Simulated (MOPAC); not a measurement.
MOPAC input (AM1):

```
AM1 FORCE THERMO(298,298) PRECISE LET CHARGE=-1 GEO-OK AUX(PRECISION=9) THREADS=1
HF2Si

Si    0.33338639 1   -0.20116279 1    0.37058729 1
F    -0.89851999 1   -0.94945660 1   -0.42767306 1
F     0.35770202 1    1.28207464 1   -0.34648512 1
H    -0.20958859 1    0.05466433 1    1.74054153 1
```

From the last part of the output:

```
     H    4   2.359959   0.331541   0.331532   2.615661

          HEAT OF FORMATION =    -187.334957 KCALS/MOLE

          ZERO POINT ENERGY       8.428 KCAL/MOL

           NORMAL COORDINATE ANALYSIS (Total motion = 1 Angstrom)

   Root No.       1         2         3         4         5         6

                 1 A'      2 A'      1 A"      3 A'      2 A"      4 A'

                 246.9     610.7     778.2    1041.6    1100.3    2117.7

           1   -0.1355   -0.0095   -0.0154   -0.1664    0.2563   -0.0083
           2   -0.1675   -0.0118    0.0125   -0.2058   -0.2073   -0.0102
           3    0.0044    0.0576   -0.0000   -0.0033    0.0000   -0.0286
           4   -0.1370   -0.0024   -0.0194    0.3131   -0.3114   -0.0024
           5    0.3163   -0.0108   -0.0087    0.0020    0.0005    0.0000
           6   -0.0008   -0.0333   -0.0259    0.0032    0.0014   -0.0017
           7    0.3379   -0.0101    0.0045   -0.0635   -0.0655    0.0005
           8   -0.0679   -0.0046    0.0208    0.3066    0.3044   -0.0024
           9   -0.0008   -0.0333    0.0259    0.0032   -0.0014   -0.0017
          10   -0.0118    0.5017    0.7099   -0.0659   -0.0370    0.2667
          11   -0.0145    0.6203   -0.5742   -0.0815    0.0299    0.3297
          12   -0.0934   -0.3477   -0.0000   -0.0306   -0.0000    0.8640

           MASS-WEIGHTED COORDINATE ANALYSIS (NORMAL COORDINATES)

   Root No.       1         2         3         4         5         6

                 1 A'      2 A'      1 A"      3 A'      2 A"      4 A'

                 246.9     610.7     778.2    1041.6    1100.3    2117.7

           1   -0.2975   -0.0530   -0.0865   -0.3693    0.5232   -0.0448
           2   -0.3678   -0.0655    0.0700   -0.4566   -0.4232   -0.0554
           3    0.0096    0.3198   -0.0000   -0.0072    0.0000   -0.1548
           4   -0.2473   -0.0111   -0.0892    0.5713   -0.5229   -0.0108
           5    0.5711   -0.0495   -0.0403    0.0036    0.0008    0.0001
           6   -0.0014   -0.1523   -0.1196    0.0059    0.0023   -0.0078
           7    0.6102   -0.0461    0.0208   -0.1159   -0.1100    0.0024
           8   -0.1225   -0.0212    0.0957    0.5595    0.5111   -0.0105
           9   -0.0014   -0.1523    0.1196    0.0059   -0.0023   -0.0078
          10   -0.0049    0.5281    0.7538   -0.0277   -0.0143    0.2730
          11   -0.0060    0.6529   -0.6097   -0.0342    0.0116    0.3375
          12   -0.0388   -0.3660   -0.0000   -0.0129   -0.0000    0.8844

          DESCRIPTION OF VIBRATIONS

 VIBRATION          1    1A'         ATOM PAIR     ENERGY CONTRIBUTION    RADIAL
 FREQUENCY           246.88         Si1 -- H 4         +38.8% (120.4%)      9.0%
 TRANSITION DIPOLE   1.0528         Si1 -- F 2         +30.6% (106.8%)      0.3%
 TRAVEL (Ang.)       0.1960         Si1 -- F 3         +30.6% (106.8%)      0.3%
 REDUCED MASS        7.1067
 EFFECTIVE MASS     23.8298
 FORCE CONSTANT      0.2552

 VIBRATION          2    2A'         ATOM PAIR     ENERGY CONTRIBUTION    RADIAL
 FREQUENCY           610.73         Si1 -- H 4         +90.9% ( 94.9%)      5.2%
 TRANSITION DIPOLE   1.0898         Si1 -- F 2          +4.6% ( 21.3%)      0.8%
 TRAVEL (Ang.)       0.3211         Si1 -- F 3          +4.6% ( 21.3%)      0.8%
 REDUCED MASS        1.0709
 EFFECTIVE MASS      3.1603
 FORCE CONSTANT      0.2353

 VIBRATION          3    1A"         ATOM PAIR     ENERGY CONTRIBUTION    RADIAL
 FREQUENCY           778.17         Si1 -- H 4         +98.3% ( 96.1%)      0.0%
 TRANSITION DIPOLE   0.7932         Si1 -- F 3          +0.9% (  9.0%)      0.0%
 TRAVEL (Ang.)       0.3075         Si1 -- F 2          +0.9% (  9.0%)      0.0%
 REDUCED MASS        0.9163
 EFFECTIVE MASS      1.4818
 FORCE CONSTANT      0.3269

 VIBRATION          4    3A'         ATOM PAIR     ENERGY CONTRIBUTION    RADIAL
 FREQUENCY          1041.58         Si1 -- F 2         +45.0% ( 74.8%)     80.7%
 TRANSITION DIPOLE   1.8773         Si1 -- F 3         +45.0% ( 74.8%)     80.7%
 TRAVEL (Ang.)       0.0936         Si1 -- H 4         +10.1% ( 35.4%)     15.1%
 REDUCED MASS        7.3917
 EFFECTIVE MASS     21.9627
 FORCE CONSTANT      4.7247

 VIBRATION          5    2A"         ATOM PAIR     ENERGY CONTRIBUTION    RADIAL
 FREQUENCY          1100.26         Si1 -- F 3         +42.7% ( 78.0%)     85.9%
 TRANSITION DIPOLE   3.4023         Si1 -- F 2         +42.7% ( 78.0%)     85.9%
 TRAVEL (Ang.)       0.0844         Si1 -- H 4         +14.7% ( 45.8%)      0.0%
 REDUCED MASS        8.6005
 EFFECTIVE MASS     22.8838
 FORCE CONSTANT      6.1343

 VIBRATION          6    4A'         ATOM PAIR     ENERGY CONTRIBUTION    RADIAL
 FREQUENCY          2117.65         Si1 -- H 4         +99.7% (100.0%)     99.8%
 TRANSITION DIPOLE   1.4074         Si1 -- F 2          +0.1% (  3.7%)      4.5%
 TRAVEL (Ang.)       0.1809         Si1 -- F 3          +0.1% (  3.7%)      4.5%
 REDUCED MASS        0.9732
 EFFECTIVE MASS      1.2845
 FORCE CONSTANT      2.5714

      SYMMETRY NUMBER FOR POINT-GROUP Cs  =  1

          SYSTEM IS A GROUND STATE

 HF2Si

          MOLECULE IS NOT LINEAR

          THERE ARE  6 GENUINE VIBRATIONS IN THIS SYSTEM
          THIS THERMODYNAMICS CALCULATION IS LIMITED TO
          MOLECULES WHICH HAVE NO INTERNAL ROTATIONS

                    CALCULATED THERMODYNAMIC PROPERTIES
                                          *
   TEMP. (K)   PARTITION FUNCTION   H.O.F.    ENTHALPY  HEAT CAPACITY ENTROPY
                                   KCAL/MOL   CAL/MOLE    CAL/K/MOL  CAL/K/MOL

 298.00  VIB.     0.1570D+01                   492.9639     4.0831     2.5502
         ROT.     0.2501D+05                   888.2803     2.9808    23.1051
         INT.     0.3925D+05                  1381.2442     7.0639    25.6553
         TRA.     0.5313D+27                  1480.4672     4.9680    38.5260
         TOT.                     -187.335    2861.7113    12.0319    64.1813

   *: NOTE: HEATS OF FORMATION ARE RELATIVE TO THE
            ELEMENTS IN THEIR STANDARD STATE AT 298K
              (=  Standard Enthalpy of Formation).

            Hvib:  Zero-point energy is not included.
                   frequencies of less than zero cm-1 are not included.
            Hrot = (3/2)RT
            Htra = (3/2)RT + pV = (5/2)RT

            Heat capacity is Cp, not Cv

          For more information, see: HTTP://OpenMOPAC.net/Manual/thermochemistry.html

           FORCE CONSTANT IN CARTESIAN COORDINATES (Millidynes/A)

    ATOM   CHEMICAL       X               Y               Z
   NUMBER   SYMBOL  FORCE CONSTANT  FORCE CONSTANT  FORCE CONSTANT

      1      Si        8.263158        7.770053        2.412666
      2       F        7.770333        0.244486        0.195790
      3       F        0.593857        7.420962        0.195790
      4       H        0.465297        0.532445        2.112539

 **********************
 *                    *
 * JOB ENDED NORMALLY *
 *                    *
 **********************
```

The dipole moment of an ion depends on the origin.
